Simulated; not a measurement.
Basis sets compared for trans-Fe(MeOH)2(hfac)2 (C₁₂H₁₀F₁₂FeO₆). Total charge 0; quintet. Geometry PBE-D4/def2-SVP. The program on 2 threads of AMD EPYC 7R13 on a shared host and a share (18 GiB) of an NVIDIA H100 80GB HBM3; times are rough, and most runs start from earlier orbitals.

```xyz
41

Fe   -0.303    0.100    0.131
O    -2.234    0.921    0.686
C    -3.398    0.124    0.431
H    -2.318    1.789    0.246
H    -4.308    0.621    0.827
H    -3.246   -0.834    0.963
H    -3.519   -0.091   -0.652
O     1.616   -0.689   -0.603
C     2.800    0.118   -0.631
H     1.551   -1.233   -1.412
H     3.701   -0.512   -0.787
H     2.870    0.609    0.357
H     2.752    0.903   -1.415
O    -0.781   -1.556    1.147
C    -0.494   -1.833    2.356
C    -1.179   -3.110    2.872
F    -0.857   -4.169    2.104
F    -2.525   -2.954    2.818
F    -0.848   -3.401    4.148
C     0.337   -1.096    3.221
C     0.898    0.135    2.828
C     1.851    0.870    3.785
F     3.063    1.018    3.194
F     2.038    0.207    4.947
F     1.382    2.100    4.076
O     0.710    0.747    1.728
H     0.541   -1.481    4.226
O    -0.041    1.843   -0.888
C     0.103    1.967   -2.148
C     0.723    3.305   -2.585
F     2.027    3.348   -2.210
F     0.092    4.340   -2.000
F     0.676    3.486   -3.923
C    -0.153    0.987   -3.126
C    -0.621   -0.295   -2.770
C    -0.543   -1.423   -3.808
F    -1.615   -2.226   -3.766
F     0.558   -2.183   -3.508
F    -0.392   -0.975   -5.071
O    -0.992   -0.681   -1.614
H     0.078    1.202   -4.175
```

The 6-31G sets use Cartesian d functions. B3LYP takes the VWN-RPA correlation. Single mean-field runs in def2-SVP, def2-mTZVP are fitted with def2-universal-jkfit. At r2SCAN-D4/def2-SVP, r2SCAN-D4/def2-mTZVP the charge 0 quintet is spin-contaminated (final ⟨S²⟩ up to 6.15, 6.00 for a pure state).

Binding counts from free atoms (Fe quintet, O triplet, C triplet, H doublet, F doublet) in the same basis, without a counterpoise term.

| level | functions | energy (Eh) | HOMO (eV) | LUMO (eV) | binding per atom (eV) | wall time |
| --- | --- | --- | --- | --- | --- | --- |
| r2SCAN-D4/def2-mTZVP | 663 | -3376.5153 | -4.99 | -3.73 | 4.55 | 22 s |
| B3LYP-D4/6-31G | 319 | -3375.9868 | -5.55 | -3.12 | 4.27 | 22 s |

(1) Estimate the rows for r2SCAN-D4/def2-SVP, B3LYP-D4/def2-SVP.

## Answers

(1) 
| level | functions | energy (Eh) | HOMO (eV) | LUMO (eV) | binding per atom (eV) | wall time |
| --- | --- | --- | --- | --- | --- | --- |
| r2SCAN-D4/def2-SVP | 501 | -3373.9218 | -4.80 | -3.53 | 4.69 | 15 s |
| B3LYP-D4/def2-SVP | 501 | -3374.9603 | -5.78 | -2.88 | 4.63 | 23 s |
